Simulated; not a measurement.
Ho, 67 electrons, occupied as [Xe] 4f11 6p2 (not the ground configuration).

All-electron calculation, non-relativistic Kohn-Sham, r2SCAN, spin-polarised, spherical densities, point nucleus; open shells are filled with parallel spins first (spin-orbit coupling, left out, can overturn this in heavy ions); meta-GGA in the generalised Kohn-Sham scheme; relativity is left out, which matters for an element this heavy. Program: a radial shooting solver on a logarithmic mesh with Libxc functionals.

Energy parts (hartree):
part                       energy
total                 -12069.0006
kinetic                12065.5181
electron-nucleus      -28689.3267
Hartree                 4814.3377
exchange-correlation    -259.5298

Orbitals (lengths in bohr, moments of r in powers of bohr; <r^-3> diverges for s and p1/2; r(max) is where P^2 peaks; r(90%) holds 90 % of the orbital's charge):
| orbital | occ. | eigenvalue (hartree) | r(max) | <r^-3> | <r^4> | r(90%) |
|---|---|---|---|---|---|---|
| 1s up | 1 | -1906.297 | 0.01501 | - | 1.184e-06 | 0.0402 |
| 1s down | 1 | -1906.296 | 0.01501 | - | 1.184e-06 | 0.0402 |
| 2s up | 1 | -307.2351 | 0.08203 | - | 0.0001976 | 0.147 |
| 2s down | 1 | -307.2344 | 0.08203 | - | 0.0001976 | 0.147 |
| 2p up | 3 | -292.8499 | 0.06385 | 10350 | 0.0001256 | 0.132 |
| 2p down | 3 | -292.8490 | 0.06385 | 10350 | 0.0001256 | 0.132 |
| 3s up | 1 | -68.48517 | 0.2273 | - | 0.007174 | 0.360 |
| 3s down | 1 | -68.41092 | 0.2272 | - | 0.007158 | 0.360 |
| 3p up | 3 | -61.99735 | 0.2150 | 2149 | 0.006526 | 0.352 |
| 3p down | 3 | -61.92949 | 0.2149 | 2152 | 0.006509 | 0.352 |
| 3d up | 5 | -49.93858 | 0.1713 | 370.0 | 0.004634 | 0.324 |
| 3d down | 5 | -49.88965 | 0.1712 | 370.6 | 0.004617 | 0.324 |
| 4s up | 1 | -13.43653 | 0.5170 | - | 0.1757 | 0.797 |
| 4s down | 1 | -13.30810 | 0.5169 | - | 0.1760 | 0.797 |
| 4p up | 3 | -10.82536 | 0.5211 | 472.0 | 0.2004 | 0.824 |
| 4p down | 3 | -10.69619 | 0.5210 | 470.9 | 0.2008 | 0.825 |
| 4d up | 5 | -6.15413 | 0.5252 | 68.89 | 0.2813 | 0.898 |
| 4d down | 5 | -6.02424 | 0.5252 | 68.67 | 0.2836 | 0.899 |
| 5s up | 1 | -1.73380 | 1.222 | - | 6.752 | 1.99 |
| 5s down | 1 | -1.68571 | 1.233 | - | 7.137 | 2.02 |
| 5p up | 3 | -1.04171 | 1.338 | 58.86 | 11.80 | 2.28 |
| 5p down | 3 | -1.00665 | 1.353 | 56.00 | 12.36 | 2.31 |
| 4f up | 7 | -0.39219 | 0.5157 | 10.56 | 2.121 | 1.36 |
| 4f down | 4 | -0.27469 | 0.5173 | 10.28 | 2.736 | 1.42 |
| 6p up | 2 | -0.09527 | 4.612 | 3.143 | 1581 | 7.81 |

The highest occupied level is 6p up at -2.593 eV. The density falls to 0.001 e/bohr^3 at r = 5.67 bohr. Spin moment in Bohr magnetons: 5. Virial ratio -V/T = 2.00029. Summed over all electrons, <r^2> = 102.9 bohr^2, which gives a Langevin (diamagnetic) susceptibility term of -81.5 x 10^-6 cm^3/mol. The spin density at the nucleus is 1.282 e/bohr^3 (1s -0.027, 2s -0.157, 3s -2.978, 4s 1.098, 5s 3.346). The electron density at the nucleus is 2.145e+05 e/bohr^3.

Run on one thread of a shared host, so times are rough (Arm Neoverse V2): 0.22 s of CPU time, 0.22 s wall, 14 iterations on 2728 mesh points.
